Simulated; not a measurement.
Charge is removed step by step from the 7s down level of neutral seaborgium, starting from [Rn] 5f14 6d4 7s(up 1, down 1). All-electron calculation, scalar-relativistic Kohn-Sham, PBE, spin-polarised, spherical densities, finite nucleus; open shells are filled with parallel spins first (spin-orbit coupling, left out, can overturn this in heavy ions); Fermi nuclear charge, rms radius 5.97 fm (estimated from 0.836 A^(1/3) + 0.57 fm). Program: a radial shooting solver on a logarithmic mesh with Libxc functionals.

removed (e)  E - E(0) (eV)  eigenvalue (eV)  E minus straight line (eV)
0                    0.000           -5.665                       0.000
0.125                0.752           -6.383                      -0.327
0.25                 1.595           -7.113                      -0.563
0.375                2.530           -7.855                      -0.707
0.5                  3.558           -8.612                      -0.757
0.625                4.682           -9.385                      -0.712
0.75                 5.904          -10.172                      -0.570
0.875                7.223          -10.950                      -0.329
1                    8.631          -11.460                       0.000

Removing the whole electron costs 8.631 eV by Delta-SCF, against 5.665 eV from minus the eigenvalue at the starting occupation. Slater's transition state (half an electron removed) gives 8.612 eV. Integrating minus the eigenvalue over the occupation (Janak's theorem) gives 8.634 eV. In this scalar-relativistic scheme the density is built from large components alone, so the theorem holds only approximately. The mean slope of the eigenvalue, de/dn, is 5.80 eV per electron.

Cost: 9 timed runs behind this took 0.58 to 0.74 s of wall time each (median 0.67 s), on one thread (processor not recorded).
